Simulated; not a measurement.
Start from `CC[BH][GeH3]` and change one atom or group to get `CCBB[SiH3]`.

PBE0-D4/def2-TZVP geometries, multiplicity 1. Each molecule was computed in one conformer, which needn't be the lowest.

Scalar relativity is left out up to krypton.

```tsv
property	`CC[BH][GeH3]`
LUMO energy (ωB97M-V/def2-TZVPP) / eV	0.15
HOMO energy (PBE/def2-TZVPP) / eV	-6.61
HOMO–LUMO gap (PBE0/def2-TZVPP) / eV	6.00
HOMO energy (PBE0/def2-TZVPP) / eV	-7.78
LUMO energy (PBE0/def2-TZVPP) / eV	-1.78
HOMO–LUMO gap (B3LYP/def2-TZVPP) / eV	5.61
```

Give the same properties after the change, and the shifts. (Estimate.)

The program gave:
```csv
property,`CCBB[SiH3]`,shift
LUMO energy (ωB97M-V/def2-TZVPP) / eV,-0.13,-0.28
HOMO energy (PBE/def2-TZVPP) / eV,-6.43,0.18
HOMO–LUMO gap (PBE0/def2-TZVPP) / eV,5.59,-0.41
HOMO energy (PBE0/def2-TZVPP) / eV,-7.66,0.12
LUMO energy (PBE0/def2-TZVPP) / eV,-2.07,-0.29
HOMO–LUMO gap (B3LYP/def2-TZVPP) / eV,5.24,-0.37
```

With PBE0 the HOMO rises by 0.12 eV and the LUMO falls by 0.29 eV, so the gap narrows by about 0.41 eV. PBE moves the HOMO by 0.18 eV and ωB97M-V by 0.09 eV.

B3LYP here is the variant with VWN-RPA as its local correlation; programs differ in this.

Positive LUMOs are unbound, so they and the gaps depend on the basis.

Wall times of runs on species here (13 to 15 atoms): PBE0-D4/def2-TZVPP single point (2 runs), 2.9 to 3.5 s each; wB97M-V/def2-TZVPP single point (2 runs), 13 to 14 s each; PBE0-D4/def2-TZVP relaxation (2 runs), 28 to 46 s each. They ran on 4 threads of Arm Neoverse V1 or Arm Neoverse V2. The hosts were shared with other jobs. The program was a development build.
